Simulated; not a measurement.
The numbers below are computed, except where a source is named.
Ionisation ladder of ytterbium, from Yb I to Yb XIII. Each ion is in the ground configuration listed by NIST, and IE = E(next ion) - E(this ion). Code: a radial shooting solver on a logarithmic mesh with Libxc functionals. Model: Dirac Kohn-Sham, LDA (Slater exchange, Perdew-Wang correlation), spin-unpolarised, spherical densities, point nucleus; open shells are shared between the two j in proportion to 2j + 1.

[
 {"species": "Yb I", "configuration": "[Xe] 4f14 6s2", "E (hartree)": "-14067.3048", "IE, Delta-SCF (eV)": "6.759", "-e(HOMO) (eV)": "2.671", "HOMO": "4f7/2", "<r> HOMO (bohr)": "0.804", "IE, NIST (eV)": "6.254", "kind": "exp.", "error (eV)": "+0.505"},
 {"species": "Yb II", "configuration": "[Xe] 4f14 6s1", "E (hartree)": "-14067.0564", "IE, Delta-SCF (eV)": "12.461", "-e(HOMO) (eV)": "9.470", "HOMO": "4f7/2", "<r> HOMO (bohr)": "0.797", "IE, NIST (eV)": "12.179", "kind": "exp.", "error (eV)": "+0.281"},
 {"species": "Yb III", "configuration": "[Xe] 4f14", "E (hartree)": "-14066.5985", "IE, Delta-SCF (eV)": "26.836", "-e(HOMO) (eV)": "17.357", "HOMO": "4f7/2", "<r> HOMO (bohr)": "0.789", "IE, NIST (eV)": "25.05", "kind": "semi-emp.", "error (eV)": "+1.783"},
 {"species": "Yb IV", "configuration": "[Xe] 4f13", "E (hartree)": "-14065.6123", "IE, Delta-SCF (eV)": "46.645", "-e(HOMO) (eV)": "35.678", "HOMO": "4f7/2", "<r> HOMO (bohr)": "0.738", "IE, NIST (eV)": "43.61", "kind": "semi-emp.", "error (eV)": "+3.035"},
 {"species": "Yb V", "configuration": "[Xe] 4f12", "E (hartree)": "-14063.8981", "IE, Delta-SCF (eV)": "82.134", "-e(HOMO) (eV)": "56.792", "HOMO": "4f7/2", "<r> HOMO (bohr)": "0.702", "IE, NIST (eV)": "-", "kind": "", "error (eV)": "-"},
 {"species": "Yb VI", "configuration": "[Kr] 4d10 4f12 5s2 5p5", "E (hartree)": "-14060.8798", "IE, Delta-SCF (eV)": "98.387", "-e(HOMO) (eV)": "74.376", "HOMO": "4f7/2", "<r> HOMO (bohr)": "0.692", "IE, NIST (eV)": "99", "kind": "theory", "error (eV)": "-0.613"},
 {"species": "Yb VII", "configuration": "[Kr] 4d10 4f12 5s2 5p4", "E (hartree)": "-14057.2641", "IE, Delta-SCF (eV)": "115.18", "-e(HOMO) (eV)": "92.741", "HOMO": "4f7/2", "<r> HOMO (bohr)": "0.684", "IE, NIST (eV)": "117", "kind": "theory", "error (eV)": "-1.8"},
 {"species": "Yb VIII", "configuration": "[Kr] 4d10 4f12 5s2 5p3", "E (hartree)": "-14053.0313", "IE, Delta-SCF (eV)": "132.46", "-e(HOMO) (eV)": "111.83", "HOMO": "4f7/2", "<r> HOMO (bohr)": "0.676", "IE, NIST (eV)": "135", "kind": "theory", "error (eV)": "-2.5"},
 {"species": "Yb IX", "configuration": "[Kr] 4d10 4f12 5s2 5p2", "E (hartree)": "-14048.1633", "IE, Delta-SCF (eV)": "150.18", "-e(HOMO) (eV)": "131.59", "HOMO": "4f7/2", "<r> HOMO (bohr)": "0.668", "IE, NIST (eV)": "163", "kind": "theory", "error (eV)": "-12.8"},
 {"species": "Yb X", "configuration": "[Kr] 4d10 4f12 5s2 5p1", "E (hartree)": "-14042.6442", "IE, Delta-SCF (eV)": "168.29", "-e(HOMO) (eV)": "151.99", "HOMO": "4f7/2", "<r> HOMO (bohr)": "0.660", "IE, NIST (eV)": "182", "kind": "theory", "error (eV)": "-13.7"},
 {"species": "Yb XI", "configuration": "[Kr] 4d10 4f12 5s2", "E (hartree)": "-14036.4597", "IE, Delta-SCF (eV)": "188.22", "-e(HOMO) (eV)": "172.99", "HOMO": "4f7/2", "<r> HOMO (bohr)": "0.652", "IE, NIST (eV)": "209", "kind": "theory", "error (eV)": "-20.8"},
 {"species": "Yb XII", "configuration": "[Kr] 4d10 4f11 5s2", "E (hartree)": "-14029.5427", "IE, Delta-SCF (eV)": "218.41", "-e(HOMO) (eV)": "202.33", "HOMO": "4f7/2", "<r> HOMO (bohr)": "0.632", "IE, NIST (eV)": "244", "kind": "theory", "error (eV)": "-25.6"},
 {"species": "Yb XIII", "configuration": "[Kr] 4d10 4f10 5s2", "E (hartree)": "-14021.5163", "IE, Delta-SCF (eV)": "269.41", "-e(HOMO) (eV)": "233.28", "HOMO": "4f7/2", "<r> HOMO (bohr)": "0.613", "IE, NIST (eV)": "279", "kind": "theory", "error (eV)": "-9.6"}
]

Reference values: NIST Atomic Spectra Database (exp. = measured, semi-emp. = semi-empirical, theory = theoretical value adopted there). Errors are taken from the NIST values before rounding. The ionisation energy per charge of the ion left behind rises most, in proportion, at Yb III ([Xe] 4f14), from 6.230 to 8.945 eV. Against the entries that are not theoretical the mean signed error is +6.1 % and the largest +8.1 %. Spin polarisation and multiplet splitting are left out, so open shells lie too high by an amount that depends on their filling. Sharing an open shell by 2j + 1 raises it above the true ground level by a part of the spin-orbit splitting, which enters the differences from NIST.

Beside tabulated values, note that spin-unpolarised runs miss the spin-polarisation part of the exchange energy of open shells. No tabulated value is given for the 4+ ions of Nd, Pm and Eu to Yb, where it belongs to another shell than the one emptied here.

Timing: 14 timed runs behind this needed 0.15 to 3.4 s of wall time each (median 0.17 s), on one thread (processor not recorded).
